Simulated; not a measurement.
One change: `C[SiH](C)OP` becomes `C[SiH](C)NP`.

PBE0-D4/def2-TZVP geometries, multiplicity 1. Each molecule was computed in one conformer, which needn't be the lowest.

```csv
property,`C[SiH](C)OP`
HOMO energy (ωB97M-V/def2-TZVPP) / eV,-9.25
HOMO–LUMO gap (B3LYP/def2-TZVPP) / eV,6.53
size of the dipole moment (PBE/def2-TZVPP) / D,1.01
HOMO–LUMO gap (PBE/def2-TZVPP) / eV,4.76
HOMO energy (PBE0/def2-TZVPP) / eV,-7.00
HOMO energy (PBE/def2-TZVPP) / eV,-5.77
```

(1) What does the change do to each property? (An estimate is asked.)

Results:

(1) The calculation gave: 
```csv
property,`C[SiH](C)NP`,shift
HOMO energy (ωB97M-V/def2-TZVPP) / eV,-9.32,-0.07
HOMO–LUMO gap (B3LYP/def2-TZVPP) / eV,6.99,0.46
size of the dipole moment (PBE/def2-TZVPP) / D,1.52,0.51
HOMO–LUMO gap (PBE/def2-TZVPP) / eV,5.34,0.58
HOMO energy (PBE0/def2-TZVPP) / eV,-7.10,-0.10
HOMO energy (PBE/def2-TZVPP) / eV,-5.91,-0.14
```

With PBE0 the HOMO falls by 0.10 eV and the LUMO rises by 0.39 eV, so the gap widens by about 0.49 eV. PBE moves the HOMO by -0.14 eV and ωB97M-V by -0.07 eV. Dipoles are sizes alone; their direction can turn.

B3LYP here is the variant with VWN-RPA as its local correlation; programs differ in this.

Positive LUMOs are unbound, so they and the gaps depend on the basis.

Wall times of runs on species here: PBE0-D4/def2-TZVP relaxation (2 runs), 34 to 64 s each. They ran on 2 to 4 threads of AMD EPYC 7R13 or AMD EPYC 9R14, plus one NVIDIA H100 GPU for one of the runs. Shared hosts and GPUs; development build.
